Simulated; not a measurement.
Results of a calculation; reference values are marked as such.
Bh I, configuration [Rn] 5f14 6d6 7s1 (not the ground configuration). Code: a radial shooting solver on a logarithmic mesh with Libxc functionals. Model: Dirac Kohn-Sham, PBE, spin-unpolarised, spherical densities, finite nucleus; open shells are shared between the two j in proportion to 2j + 1; Fermi nuclear charge, rms radius 5.97 fm (estimated from 0.836 A^(1/3) + 0.57 fm). Some entries of the table are withheld. Estimate them.

orbital  occ.  eigenvalue (eV)  <1/r> (bohr^-1)  <r^2> (bohr^2)
1s1/2       2        -169245.7            166.1       0.0001652
2s1/2       2        -33631.72            43.79        0.002367
2p1/2       2        -32691.58            44.12        0.001554
2p3/2       4        -24301.12            27.22        0.002704
3s1/2       2        -8885.366            15.53         0.01551
3p1/2       2        -8433.236            15.52         0.01364
3p3/2       4        -6426.110            11.02         0.01962
3d3/2       4        -5717.095            10.92             (1)
3d5/2       6        -5354.793            10.19             (2)
4s1/2       2        -2463.453              (3)         0.07005
4p1/2       2        -2246.148            6.548         0.06836
4p3/2       4        -1685.110            5.015         0.09293
4d3/2       4        -1345.227            4.846         0.08905
4d5/2       6        -1250.356            4.585         0.09623
4f5/2       6        -803.0857            4.362             (4)
4f7/2       8        -775.7396            4.265             (5)
5s1/2       2        -602.3163            3.047          0.2769
5p1/2       2        -508.1075            2.941          0.2902
5p3/2       4        -353.9602            2.346          0.3935
5d3/2       4        -216.4779            2.134          0.4568
5d5/2       6        -194.1447            2.026          0.4960
6s1/2       2         -95.4657            1.305           1.246
6p1/2       2         -64.4047            1.186           1.481
6p3/2       4         -36.9082           0.9243           2.236
5f5/2       6         -36.7212            1.595          0.7986
5f7/2       8         -32.6398            1.551          0.8446
7s1/2       1          -6.9395           0.4331           9.800
6d3/2     2.4          -4.8041           0.6104           5.527
6d5/2     3.6          -3.2497           0.5512           6.947

Answer. 
(1) 3d3/2 <r^2> (bohr^2): 0.01443
(2) 3d5/2 <r^2> (bohr^2): 0.01597
(3) 4s1/2 <1/r> (bohr^-1): 6.637
(4) 4f5/2 <r^2> (bohr^2): 0.08406
(5) 4f7/2 <r^2> (bohr^2): 0.08727

The calculation behind this took 0.2 s (wall time) on one thread (processor not recorded).
